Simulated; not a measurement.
`N[Si](N)(O)O[SiH3]` + `CS[Si]O` → `CS[Si]O[SiH3]` + `N[Si](N)(O)O`  (ligand exchange at the Si–O bond)

Computed with an electronic-structure code on PBE0-D4/def2-TZVP structures; ΔE is electronic, products minus reactants. CBS: MP2 limit from def2 TZ/QZ plus the TZ coupled-cluster correction, frozen cores. This one scheme is used for every species. DFT in def2-TZVPP. B3LYP here is the variant with VWN-RPA as its local correlation; programs differ in this. Each species was taken in one conformer, which may not be the lowest.

`N[Si](N)(O)O[SiH3]`:

Z-matrix (Å, degrees):
```
Si
N 1 1.691
O 1 1.640 2 104.1
N 1 1.703 2 106.7 3 -126.9
O 1 1.645 2 118.0 3 115.8
H 2 1.004 1 122.5 3 168.4
H 2 1.005 1 121.8 3 -30.5
H 3 0.958 1 115.6 2 145.9
H 4 1.007 1 120.5 2 -160.1
H 4 1.007 1 120.2 2 53.4
Si 5 1.633 1 139.5 2 58.2
H 11 1.488 5 110.4 1 83.1
H 11 1.488 5 111.0 1 -37.5
H 11 1.485 5 108.5 1 -157.7
```

`CS[Si]O`:

Z-matrix (Å, degrees):
```
C
S 1 1.813
H 1 1.089 2 109.1
H 1 1.089 2 109.1 3 -119.7
H 1 1.092 2 110.5 3 120.1
Si 2 2.146 1 99.6 3 -120.1
O 6 1.649 2 101.1 1 180.0
H 7 0.961 6 121.6 2 -0.0
```

`CS[Si]O[SiH3]`:

```xyz
11

C    -0.281    1.115   -1.917
S    -1.112   -0.467   -2.217
Si   -0.936   -1.670   -0.457
O    -0.081   -0.676    0.551
Si    0.549   -0.659    2.072
H     0.123    1.142   -0.907
H    -1.004    1.918   -2.049
H     0.524    1.230   -2.641
H     2.019   -0.481    1.975
H     0.244   -1.932    2.774
H    -0.044    0.479    2.817
```

`N[Si](N)(O)O`:

Z-matrix (Å, degrees):
```
Si
N 1 1.697
O 1 1.647 2 101.9
N 1 1.699 2 112.2 3 -125.3
O 1 1.648 2 115.2 3 119.1
H 2 1.004 1 122.0 3 -9.8
H 2 1.004 1 122.6 3 154.1
H 3 0.958 1 115.5 2 163.0
H 4 1.005 1 122.6 2 69.7
H 4 1.005 1 120.4 2 -134.8
H 5 0.958 1 115.3 2 -30.2
```

Task: Is it downhill or uphill in electronic energy at CCSD(T)/CBS, and by how much? (Best estimate.)

Result: the program gave: Uphill: ΔE = +14.3 kJ/mol.

Task: What do these levels give: PBE0-D4, B3LYP-D4, ωB97M-V, PBE0, MP2/def2-TZVPP, SCS-MP2/def2-TZVPP, CCSD/def2-TZVPP, MP2/def2-QZVPP, SCS-MP2/def2-QZVPP, HF/CBS(def2), MP2/CBS(def2), CCSD/CBS(def2)? (An estimate is asked.)

Result: the program gave: PBE0-D4 14.6, B3LYP-D4 12.4, ωB97M-V 15.1, PBE0 14.4, MP2/def2-TZVPP 13.9, SCS-MP2/def2-TZVPP 14.0, CCSD/def2-TZVPP 14.3, MP2/def2-QZVPP 14.3, SCS-MP2/def2-QZVPP 14.4, HF/CBS(def2) 15.7, MP2/CBS(def2) 14.4, CCSD/CBS(def2) 14.7 kJ/mol.

Largest T1 diagnostic among the species: 0.014.

Wall times of runs on species here (8 to 14 atoms): PBE0-D4/def2-TZVPP single point (4 runs), 2 to 2.9 s each on 2 to 4 threads, plus one NVIDIA H100 GPU for one of the runs; wB97M-V/def2-TZVPP single point (4 runs), 4.4 to 8.5 s each on 2 to 4 threads, plus one NVIDIA H100 GPU for one of the runs; CCSD(T)/def2-QZVPP single point, 31 s on one NVIDIA H100 GPU, with 2 threads; PBE0-D4/def2-TZVP vibrational analysis (2 runs), 2.1 min each on 4 threads. They ran on AMD EPYC 7R13 or Intel Xeon Platinum 8488C (where recorded). Some hosts and some GPUs were shared, so the times are rough. The program was a development build.
